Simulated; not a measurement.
Reactions of C$_{6}$H$_{12}$, SMILES `C=CC(C)CC`.

Program: an electronic-structure code. Geometries: PBE0-D4/def2-TZVP. ΔE: electronic, gas phase. CCSD(T)/CBS is the MP2 limit (def2-TZVPP, def2-QZVPP) plus CCSD(T) − MP2 in def2-TZVPP, frozen cores. This one scheme is used for every species. DFT in def2-TZVPP. Elements past krypton have def2 core potentials. For Hf, Ti outer-core shells are correlated without core-valence functions, which leaves a few kJ/mol of doubt a bond. Scalar relativity is left out up to krypton. One conformer a species, not always the lowest.

| reaction | CCSD(T)/CBS(def2) (kJ/mol) |
| --- | --- |
| `C=CC(C)CC` + `[NH2][Al]([OH])[F]` → `C[NH][Al]([OH])[F]` + `C=CC(C)C` | 44 |
| `C=CC(C)CC` + `CCBS` → `CCBSC` + `C=CC(C)C` | 10 |
| `C=CC(C)CC` + H₂ → `CCCC` + `C=C` | -42 |
| `C=CC(C)CC` + `B1CN1` → `CCN1BC1` + `C=CCC` | 12 |
| `C=CC(C)CC` + `[OH][Ti]([Cl])([Cl])[Cl]` → `C=C[O][Ti]([Cl])([Cl])[Cl]` + `CCCC` | 21 |
| `C=CC(C)CC` + H₂S → `C=CC(C)S` + `CC` | 10 |
| `C=CC(C)CC` + `C1N[SiH2]1` → `CC1N[SiH2]1` + `C=CCCC` | -3 |
| `C=CC(C)CC` + `O[SiH](F)S` → `CO[SiH](F)S` + `C=CCCC` | ? |
| `C=CC(C)CC` + `CC(C)(C)O` → `CCC(C)OC(C)(C)C` + `C=C` | ? |
| `C=CC(C)CC` + `C[N](C)[Hf]([OH])([Cl])[N](C)C` → `CC[O][Hf]([Cl])([N](C)C)[N](C)C` + `C=CCC` | ? |

Fill in the missing values. (Estimate.)

The program gave: `C=CC(C)CC` + `O[SiH](F)S` → `CO[SiH](F)S` + `C=CCCC`: +66.5 kJ/mol; `C=CC(C)CC` + `CC(C)(C)O` → `CCC(C)OC(C)(C)C` + `C=C`: +44.0 kJ/mol; `C=CC(C)CC` + `C[N](C)[Hf]([OH])([Cl])[N](C)C` → `CC[O][Hf]([Cl])([N](C)C)[N](C)C` + `C=CCC`: +39.5 kJ/mol.

Largest T1 diagnostic: 0.024, for `[OH][Ti]([Cl])([Cl])[Cl]`.

Wall times of runs on species here (2 to 28 atoms): PBE0-D4/def2-TZVPP single point (26 runs), 0.05 to 15 s each on 2 to 11 threads, plus one NVIDIA H100 GPU for 5 of the runs; PBE0-D4/def2-TZVP vibrational analysis (14 runs), 0.15 s to 4.3 min each on 2 to 4 threads. They ran on various AMD EPYC, Arm Neoverse and Intel Xeon processors (where recorded). Some hosts and some GPUs were shared, so the times are rough. The program was a development build.
